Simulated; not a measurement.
Gas-phase electronic energies from the program, PBE0-D4/def2-TZVP geometries. CCSD(T)/CBS adds triple-zeta CCSD(T) − MP2 to the extrapolated MP2 energy (def2 sets, frozen cores). DFT in def2-TZVPP. B3LYP here is the variant with VWN-RPA as its local correlation; programs differ in this. Each species was taken in one conformer, which may not be the lowest.

Reaction (substitution at a C–O bond): `B/N=C\OCC` + `CNBCl` → `CCN(C)BCl` + `BN=CO`

`B/N=C\OCC`:

Cartesian coordinates in Å:
```
B -0.451 2.593 -2.138
N -0.199 1.852 -1.028
C 0.021 1.129 -0.050
O -0.034 -0.212 -0.113
C 0.243 -0.897 1.108
C 0.141 -2.374 0.844
H -1.574 2.950 -2.362
H 0.456 2.888 -2.864
H 0.278 1.532 0.935
H 1.247 -0.629 1.455
H -0.478 -0.585 1.872
H 0.348 -2.931 1.760
H -0.860 -2.636 0.498
H 0.860 -2.680 0.083
```

`CNBCl`:

Cartesian coordinates in Å:
```
C 0.107 0.889 -0.793
N -0.466 -0.116 0.071
B 0.237 -0.974 0.894
Cl -0.640 -2.148 1.888
H -0.146 0.706 -1.842
H -0.241 1.891 -0.527
H 1.193 0.869 -0.696
H -1.473 -0.173 0.051
H 1.428 -0.944 0.953
```

`CCN(C)BCl`:

Cartesian coordinates in Å:
```
C 0.634 -0.816 -1.499
C -0.192 -0.958 -0.232
N -0.343 0.293 0.493
C 0.793 0.648 1.317
B -1.448 1.123 0.412
Cl -2.836 0.720 -0.616
H 1.638 -0.441 -1.290
H 0.738 -1.784 -1.994
H 0.148 -0.128 -2.194
H -1.186 -1.332 -0.482
H 0.270 -1.690 0.441
H 0.608 1.600 1.811
H 0.969 -0.116 2.082
H 1.705 0.743 0.719
H -1.497 2.139 1.033
```

`BN=CO`:

```xyz
8

B     0.905    1.182    0.422
N     0.066    0.255   -0.115
C    -0.704   -0.563   -0.635
O    -1.029   -1.762   -0.120
H     0.462    2.013    1.164
H     2.072    1.142    0.151
H    -1.213   -0.400   -1.584
H    -0.558   -1.866    0.717
```

Task: Is it downhill or uphill in electronic energy at CCSD(T)/CBS, and by how much? (Estimate.)

Result: Computed: Downhill: ΔE = -7.1 kcal/mol.

Task: What do these levels give: r2SCAN-D4, PBE0-D4, B3LYP-D4, ωB97X-V, PBE, r2SCAN, MP2/def2-TZVPP, SCS-MP2/def2-TZVPP, HF/def2-QZVPP, SCS-MP2/def2-QZVPP, HF/CBS(def2), MP2/CBS(def2)? (An estimate is asked.)

Result: Computed: r2SCAN-D4 -5.5, PBE0-D4 -6.5, B3LYP-D4 -5.5, ωB97X-V -5.8, PBE -4.7, r2SCAN -5.1, MP2/def2-TZVPP -8.4, SCS-MP2/def2-TZVPP -6.9, HF/def2-QZVPP -2.0, SCS-MP2/def2-QZVPP -6.9, HF/CBS(def2) -2.0, MP2/CBS(def2) -8.5 kcal/mol.

Largest T1 diagnostic among the species: 0.015.

The D4 term adds −2.3 kcal/mol with B3LYP and −1.3 kcal/mol with PBE0; it sums over pairs of atoms, weighted by their polarisabilities, and B3LYP, whose exchange is more repulsive, gets the larger term. In def2-TZVPP, CCSD(T) changes the Hartree–Fock value by −4.9 kcal/mol (the triples alone add −0.6 kcal/mol) and MP2 changes it by −6.3 kcal/mol.

Wall times of runs on species here (8 to 15 atoms): PBE0-D4/def2-TZVPP single point (4 runs), 3.2 to 20 s each on 2 to 4 threads, plus one NVIDIA H100 GPU for one of the runs; r2SCAN-D4/def2-TZVPP single point (4 runs), 4.2 to 16 s each on 2 to 4 threads, plus one NVIDIA H100 GPU for one of the runs; PBE0-D4/def2-TZVP relaxation (4 runs), 27 s to 2.2 min each on 2 to 4 threads, plus one NVIDIA H100 GPU for one of the runs; PBE0-D4/def2-TZVP vibrational analysis (2 runs), 2 min each on 2 threads. They ran on various AMD EPYC, Arm Neoverse and Intel Xeon processors (where recorded). Some hosts and some GPUs were shared with other jobs. The program was a development build.
